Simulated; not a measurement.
The numbers below are computed, except where a source is named.
All-electron atom: Po IV in [Xe] 4f12 5d9 6s2 6p4 (not the ground configuration). Code: a radial shooting solver on a logarithmic mesh with Libxc functionals. Model: scalar-relativistic Kohn-Sham, PBEsol, spin-polarised, spherical densities, finite nucleus; open shells are filled with parallel spins first (spin-orbit coupling, left out, can overturn this in heavy ions); Fermi nuclear charge, rms radius 5.5628 fm.

Unscreened Slater integrals over Kohn-Sham orbitals (cm^-1). They are taken over the spin-up orbitals.

| integral | value |
|---|---|
| F0(6p,6p) | 93079 |
| F2(6p,6p) | 51410 |
| F0(6p,6s) | 100530 |
| G1(6p,6s) | 64312 |
| F0(6p,5d) | 112780 |
| F2(6p,5d) | 38334 |
| G1(6p,5d) | 12583 |
| G3(6p,5d) | 11660 |
| F0(6s,6s) | 111200 |
| F0(6s,5d) | 130670 |
| G2(6s,5d) | 23983 |
| F0(5d,5d) | 184810 |
| F2(5d,5d) | 97878 |
| F4(5d,5d) | 66289 |

Derived for the open shells (J is the average intra-shell exchange parameter used in DFT+U). 5d: Racah B = F2/49 - 5 F4/441 = 1246 cm^-1, C = 35 F4/441 = 5261 cm^-1, C/B = 4.22, F4/F2 = 0.677, J = (F2 + F4)/14 = 11730 cm^-1. 6p: J = F2/5 = 10280 cm^-1.

Run time: the run behind this took 0.38 s of wall time on one thread (processor not recorded).
